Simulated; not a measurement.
Total energies of Hf(C5H4SeMe)Cl3 (C6H7Cl3HfSe) from the program at PBE-D4/def2-TZVP, gas phase (1 Eh = 27.2114 eV = 2625.5 kJ/mol). The reference geometry is relaxed at r2SCAN-D4/def2-SVP.

| atom | x (Å) | y (Å) | z (Å) |
| --- | --- | --- | --- |
| Hf1 | -1.652 | 0.100 | -0.589 |
| C2 | 0.523 | -0.674 | 0.343 |
| Se3 | 1.699 | -1.394 | -0.957 |
| C4 | 2.663 | 0.236 | -1.406 |
| C5 | -0.497 | -1.432 | 0.994 |
| C6 | -1.256 | -0.541 | 1.804 |
| C7 | -0.721 | 0.762 | 1.647 |
| C8 | 0.375 | 0.688 | 0.742 |
| H9 | 3.409 | -0.056 | -2.159 |
| H10 | 3.177 | 0.632 | -0.519 |
| H11 | 1.973 | 0.974 | -1.839 |
| H12 | -0.666 | -2.503 | 0.882 |
| H13 | -2.118 | -0.811 | 2.415 |
| H14 | -1.100 | 1.670 | 2.118 |
| H15 | 0.982 | 1.528 | 0.406 |
| Cl16 | -3.692 | 1.124 | 0.039 |
| Cl17 | -2.337 | -1.882 | -1.692 |
| Cl18 | -0.763 | 1.579 | -2.228 |

| state | geometry | energy (Eh) |
| --- | --- | --- |
| charge 0 singlet | reference | -4062.25042 |
| charge 1 doublet | reference | -4061.95841 |
| free Hf atom (triplet) | – | -47.87200 |
| free C atom (triplet) | – | -37.79597 |
| free Se atom (triplet) | – | -2401.12489 |
| free H atom (doublet) | – | -0.49962 |
| free Cl atom (doublet) | – | -459.95840 |

In the def2 sets Hf takes a core potential; there is no spin–orbit coupling. Single mean-field runs in def2-TZVP are fitted with def2-universal-jkfit.

**Question.** Work out the vertical ionisation energy to the doublet.

**Answer.** E(charge 1 doublet) − E(charge 0 singlet) = -4061.95841 − (-4062.25042) = 0.29201 Eh = 7.95 eV. For comparison, −ε of the highest occupied level is 5.55 eV at this level, 2.40 eV less.

**Question.** What is the binding energy per atom against free atoms?

**Answer.** Atoms: 1 × (-47.87200) + 6 × (-37.79597) + 1 × (-2401.12489) + 7 × (-0.49962) + 3 × (-459.95840) = -4059.14525 Eh. Binding: -4059.14525 − (-4062.25042) = 3.10517 Eh = 84.50 eV, or 4.69 eV for each of 18 atoms (no zero-point energy, no counterpoise term).

Of two timed runs behind this (PBE-D4/def2-TZVP single point; inputs of 18 atoms), the shorter took 5.5 s of wall time and the longer 9 s, on one NVIDIA H100 GPU, with 2 threads of AMD EPYC 7R13. Launch command: `dft run in.yaml --threads 2 --pin off --events-out ev --progress --plain --max-ram 32768MiB --backend cuda --devices 0, --max-vram 18GiB`. The hosts and some GPUs were shared with other jobs. The program was a development build.
